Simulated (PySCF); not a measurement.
Compound: C5H10F2OSi.
SMILES: `[C@H]1(O[C@@H](C[SiH2][C@H]1F)C)F`

The closed-shell ground state was solved at several levels (PySCF, density fitting, gas phase, non-relativistic). Isolated species at its PBE0-D3(BJ)/def2-SVP geometry (one conformer only).

| level | basis functions | total energy (Eh) | HOMO (eV) | LUMO (eV) | gap (eV) | dipole (D) |
| --- | --- | --- | --- | --- | --- | --- |
| PBE0/pcSseg-1 | 210 | -760.2627 | -8.07 | 0.76 | 8.83 | 1.62 |
| wB97X-D/pcSseg-1 | 210 | -760.7412 | -9.97 | 2.53 | 12.50 | 1.67 |

Question: What might PBE0/def2-SVPD (273 basis functions) give for the same quantities?

Answer: Total energy -759.9119 Eh, HOMO -8.14 eV, LUMO 0.40 eV, gap 8.54 eV, dipole 1.65 D.

Question: Over all these levels, which gives the widest orbital gap and which the narrowest?

Answer: wB97X-D/pcSseg-1 (range-separated hybrid) has the widest, 12.50 eV, and PBE0/def2-SVPD (global hybrid, 25 % exact exchange) the narrowest, 8.54 eV. Functional and basis both differ between the two, so the spread mixes both effects.

Question: How far do the dipole and the HOMO energy spread over the levels?

Answer: The dipole runs from 1.62 to 1.67 D (mean 1.65 D) and the HOMO from -9.97 to -8.07 eV.

Note: wB97X-D ran without an empirical dispersion term, which enters the total energy and its gradient alone.

Wall times with 19 atoms in the input: PBE0/pcSseg-1 NMR shielding, 32 s; wB97X-D/pcSseg-1 NMR shielding, 38 s; TDDFT PBE0/def2-SVPD, 5.5 min. They ran on one thread of Intel Xeon 6975P-C. The times give a sense of scale, and aren't a controlled comparison. The hosts were shared, so the times are rough.
